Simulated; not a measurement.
`[NH2][AlH][GeH2][F]` + `OC(F)(F)F` → `[F][GeH2][O]C(F)(F)F` + `[NH2][AlH2]`  (cleavage of the Ge–Al bond)

Program: an electronic-structure code. Geometries: PBE0-D4/def2-TZVP. ΔE: electronic, gas phase. CCSD(T)/CBS adds triple-zeta CCSD(T) − MP2 to the extrapolated MP2 energy (def2 sets, frozen cores). This one scheme is used for every species. DFT in def2-TZVPP. For Ge outer-core shells are correlated without core-valence functions, which leaves a few kJ/mol of doubt a bond. Scalar relativity is left out up to krypton. Each species was taken in one conformer, which may not be the lowest.

CCSD(T)/CBS gives -0.14 eV.

**Question.** Another level gave -0.01 eV. Which?
A. ωB97X-V/def2-TZVPP
B. PBE0-D4/def2-TZVPP
C. HF/def2-TZVPP
D. r2SCAN-D4/def2-TZVPP

**Answer.** B. PBE0-D4 -0.01, ωB97X-V -0.19, r2SCAN-D4 -0.11, HF/def2-TZVPP -0.33 eV.

Largest T1 diagnostic among the species: 0.013.

In def2-TZVPP, CCSD(T) changes the Hartree–Fock value by +0.13 eV (the triples alone add +0.00 eV) and MP2 changes it by +0.08 eV. From PBE to PBE0 (25 % exact exchange), in def2-TZVPP and without D4, ΔE moves by −0.04 eV.

CCSD(T)/CBS has its own doubt, a few kJ/mol and more with outer-core shells, so smaller differences from it don't rank the levels.

Wall times of runs on species here (6 to 9 atoms): PBE0-D4/def2-TZVPP single point (4 runs), 1.5 to 9 s each; PBE0-D4/def2-TZVP vibrational analysis (3 runs), 46 to 69 s each. They ran on 2 to 4 threads of AMD EPYC 7R13 (where recorded). Some hosts were shared, so the times are rough. The program was a development build.
